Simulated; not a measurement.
A set of 12 reactions (redistribution), with CCSD(T)/CBS values in kJ/mol:

```json
{"reaction": "`O[SiH](P)S` + `BCBCC` → `CC[SiH](O)P` + `BCBS`", "ΔE": "-19.6"}
{"reaction": "`[CH3][Cd][Br]` + `[NH2][Ga]([Cl])[Br]` → `[CH3][Cd][NH2]` + `[Cl][Ga]([Br])[Br]`", "ΔE": "93.8"}
{"reaction": "`O[SiH2][SiH](O)[SiH3]` + `BO[SiH](C)F` → `BO[SiH](O)[SiH3]` + `C[SiH](F)[SiH2]O`", "ΔE": "16.4"}
{"reaction": "`[NH2][GeH]([OH])[CH2]F` + `C[O][Ge][OH]` → `[OH][GeH]([OH])[CH2]F` + `C[O][Ge][NH2]`", "ΔE": "1.9"}
{"reaction": "`FB(F)[SeH]` + `CBCBr` → `CBC[SeH]` + `FB(F)Br`", "ΔE": "-33.5"}
{"reaction": "`C[SiH2]OC(C)=O` + `F[SiH]1C=C1` → `CC(=O)O[SiH2]F` + `C[SiH]1C=C1`", "ΔE": "-3.2"}
{"reaction": "`C[Si](O)(Cl)Br` + `[CH3][Ge]([F])([F])[Br]` → `C[Si](C)(O)Cl` + `[F][Ge]([F])([Br])[Br]`", "ΔE": "42.7"}
{"reaction": "`[CH3][SnH]([AlH2])[SiH3]` + `O[AsH]O` → `O[AsH][SiH3]` + `[CH3][SnH]([OH])[AlH2]`", "ΔE": "2.0"}
{"reaction": "`O[SiH2]O[SiH](Cl)Cl` + `F[SiH](F)O[SiH3]` → `O[SiH2]O[SiH](F)F` + `[SiH3]O[SiH](Cl)Cl`", "ΔE": "1.3"}
{"reaction": "`[F][SbH][SbH2]` + `OB(O)[SiH3]` → `[F][SbH][SiH3]` + `O[B](O)[SbH2]`", "ΔE": "24.2"}
{"reaction": "`CC[SiH2][TeH]` + `C=C([SiH3])[SeH]` → `[SeH][SiH2][TeH]` + `C=C([SiH3])CC`", "ΔE": "-65.9"}
{"reaction": "`[F][AlH][SeH]` + `CC(F)[SiH3]` → `[AlH2][SeH]` + `CC(F)[SiH2]F`", "ΔE": "55.3"}
```

Computed with an electronic-structure code on PBE0-D4/def2-TZVP structures; ΔE is electronic, products minus reactants. CCSD(T)/CBS adds triple-zeta CCSD(T) − MP2 to the extrapolated MP2 energy (def2 sets, frozen cores). Functionals use def2-TZVPP. Elements past krypton have def2 core potentials. For As, Br, Cd, Ga, Ge, Sb, Se, Sn, Te outer-core shells are correlated without core-valence functions, which leaves a few kJ/mol of doubt a bond. Scalar relativity is left out up to krypton. Each species was taken in one conformer, which may not be the lowest. Close contacts that the SMILES don't draw, and that count in the energies: Br···B 2.47 Å in `CBCBr`; Se···B 2.35 Å in `CBC[SeH]`.

**Question.** Give the mean, mean absolute and largest difference (level minus CCSD(T)/CBS, kJ/mol) for: r2SCAN-D4, PBE0-D4, ωB97X-V, ωB97M-V, r2SCAN, PBE0, HF/def2-TZVPP, MP2/def2-TZVPP, SCS-MP2/def2-TZVPP, HF/def2-QZVPP, SCS-MP2/def2-QZVPP, HF/CBS(def2), MP2/CBS(def2), CCSD/CBS(def2). (Estimate.)

**Answer.** Computed: 
| level | mean | mean absolute | largest |
| --- | --- | --- | --- |
| r2SCAN-D4 | -0.6 | 2.2 | -7.1 |
| PBE0-D4 | -0.8 | 2.2 | -6.4 |
| ωB97X-V | -0.4 | 1.9 | -6.4 |
| ωB97M-V | -0.4 | 1.7 | -5.8 |
| r2SCAN | -0.5 | 2.2 | -7.0 |
| PBE0 | -0.6 | 2.4 | -6.3 |
| HF/def2-TZVPP | 0.9 | 7.8 | 24.0 |
| MP2/def2-TZVPP | -1.6 | 3.5 | -11.1 |
| SCS-MP2/def2-TZVPP | -1.5 | 2.6 | -8.1 |
| HF/def2-QZVPP | 0.9 | 7.8 | 24.0 |
| SCS-MP2/def2-QZVPP | -0.6 | 1.3 | -3.9 |
| HF/CBS(def2) | 0.9 | 7.8 | 24.0 |
| MP2/CBS(def2) | -0.1 | 1.6 | -5.3 |
| CCSD/CBS(def2) | 0.4 | 1.4 | 4.9 |

The largest T1 diagnostic in the set is 0.015, for `C[O][Ge][OH]` (customary mark 0.02).

CCSD(T)/CBS is a level of theory with its own doubt, and the functionals carry their triple-zeta basis error, so these figures describe this set and don't rank the functionals.

Wall-clock times of runs on species here (4 to 15 atoms): PBE0-D4/def2-TZVPP single point (48 runs), 1.1 to 9.6 s each on 2 to 4 threads, plus one NVIDIA H100 GPU for 2 of the runs; wB97X-V/def2-TZVPP single point (48 runs), 2.9 to 25 s each on 2 to 4 threads, plus one NVIDIA H100 GPU for 2 of the runs; wB97M-V/def2-TZVPP single point (48 runs), 3.6 to 32 s each on 2 to 4 threads, plus one NVIDIA H100 GPU for 2 of the runs; CCSD(T)/def2-QZVPP single point, 15 s on one NVIDIA H100 GPU, with 2 threads; PBE0-D4/def2-TZVP relaxation (48 runs), 7 s to 5.3 min each on 2 to 4 threads, plus one NVIDIA H100 GPU for 3 of the runs; CCSD(T)/def2-TZVPP single point (48 runs), 4.8 s to 13 min each on 2 to 4 threads, plus one NVIDIA H100 GPU for 5 of the runs. They ran on various AMD EPYC, Arm Neoverse and Intel Xeon processors (where recorded). Some hosts and some GPUs were shared with other jobs. The program was a development build.
